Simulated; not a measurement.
# Interaction energy ladder

The pair of Cu⁺ (SMILES [Cu+], atom 1) and CH$_{3}$NO (SMILES NC=O, atoms 2–7), both closed shells, in one local arrangement (a lower one may exist), relaxed at PBE0-D4/def2-TZVP:

```
7
angstrom
Cu -0.2412 -0.3804 -2.7110
N 0.2096 0.6937 0.6569
C -0.1157 -0.5164 0.2625
O -0.2719 -0.8877 -0.9102
H 0.3633 1.4453 0.0013
H 0.3133 0.8964 1.6390
H -0.2572 -1.2510 1.0615
```

Computed with an electronic-structure code (basis: def2-TZVPPD, with def2-QZVPPD for the basis limit); correlated methods freeze the cores. The 3s and 3p shells of Cu and Zn are frozen; filled d shells are correlated. B3LYP uses VWN-RPA correlation. Extrapolation: Hartree–Fock as exp(−7.88 √X), correlation as X^−2.97. Interaction energies count from these two fragments, frozen as in the pair, with the counterpoise correction; negative means bound.

What is the interaction energy by CCSD(T) at an estimated basis limit (MP2 extrapolated from triple and quadruple zeta, plus CCSD(T) − MP2 in triple zeta)? (To be estimated.)

Computed: -54.99 kcal/mol. Hartree–Fock alone gives -44.42 kcal/mol at the basis limit. It counts from the two fragments frozen as in the pair.

The same quantity by other methods in triple zeta, and each one's difference from that estimate:
```
   method  E_int (kcal/mol)  difference
   PBE-D4            -62.95       -7.96
revPBE-D4            -59.03       -4.04
  BLYP-D4            -62.96       -7.97
r2SCAN-D4            -63.91       -8.92
   B97M-V            -62.63       -7.64
  PBE0-D4            -58.03       -3.04
 B3LYP-D4            -59.54       -4.55
 HSE06-D4            -57.88       -2.89
  wB97X-V            -56.90       -1.91
  wB97M-V            -56.41       -1.42
   B2PLYP            -56.17       -1.18
       HF            -44.07       10.92
      MP2            -52.43        2.56
     CCSD            -50.36        4.63
  CCSD(T)            -51.41        3.58
```
Differences are method less estimate.

Which atoms make the shortest contact between the fragments?

Cu1 and O4, 1.87 Å apart.

Energy to bend the free fragments (PBE0-D4 minima) into their shapes in the pair, CCSD(T)/def2-TZVPPD: CH$_{3}$NO 1.74 kcal/mol. This must be added to the interaction energy to get the binding energy from relaxed fragments.

Basis-set superposition shift (counterpoise-corrected less uncorrected): CCSD(T) 1.70; MP2 1.55; HF 0.39; PBE0-D4 0.43; wB97M-V 0.39 kcal/mol.

No T1 diagnostic of these runs exceeds 0.023.

For scale, one of the runs: CCSD(T)/def2-TZVPPD, 232 basis functions, launched by `dft run in.yaml --threads 4 --pin off --events-out ev --progress --plain --max-ram 9574MiB`. The run took 95 s on 4 CPU threads of an Intel Xeon Platinum 8488C (shared host), with 4.1 GiB of host memory at its peak.
